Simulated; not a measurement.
Reactions of `CC[SiH2]S`.

Program: an electronic-structure code. Geometries: PBE0-D4/def2-TZVP. ΔE: electronic, gas phase. CCSD(T)/CBS adds triple-zeta CCSD(T) − MP2 to the extrapolated MP2 energy (def2 sets, frozen cores). This one scheme is used for every species. Functionals use def2-TZVPP. For Ga outer-core shells are correlated without core-valence functions, which leaves a few kJ/mol of doubt a bond. Scalar relativity is left out up to krypton. Each species was taken in one conformer, which may not be the lowest. Close contacts that the SMILES don't draw, and that count in the energies: Cl···B 2.32 Å in `CB([SiH3])CCl`.

| reaction | ωB97X-V (eV) | MP2/CBS(def2) (eV) | CCSD(T)/CBS(def2) (eV) |
| --- | --- | --- | --- |
| `CC[SiH2]S` + `FCO[SiH3]` → `CC[SiH2]O[SiH3]` + `FCS` | -0.54 | -0.62 | -0.60 |
| `CC[SiH2]S` + `CB([SiH3])CCl` → `S[SiH2]CCl` + `CCB(C)[SiH3]` | 0.12 | 0.16 | 0.13 |
| `CC[SiH2]S` + `C[O][AlH][CH2]F` → `C[O][AlH][SiH2]S` + `CCCF` | -0.12 | -0.04 | -0.11 |
| `CC[SiH2]S` + `[CH3][Ga]([CH3])[F]` → `CC[SiH2]C` + `[CH3][Ga]([F])[SH]` | -0.39 | -0.35 | -0.37 |
| `CC[SiH2]S` + CH₃SH → `CC[SiH2]SC` + H₂S | -0.01 | -0.03 | -0.02 |
| `CC[SiH2]S` + `Sc1ccccc1` → `CCSc1ccccc1` + `[SiH3]S` | 0.36 | 0.33 | 0.36 |

Largest T1 diagnostic: 0.013, for `C[O][AlH][SiH2]S`.

Wall-clock times of runs on species here: PBE0-D4/def2-TZVP vibrational analysis (13 runs), 2.9 s to 3.9 min each. They ran on 2 to 4 threads of various AMD EPYC, Arm Neoverse and Intel Xeon processors (where recorded), plus one NVIDIA H100 GPU for one of the runs. Some shared hosts and GPUs; development build.
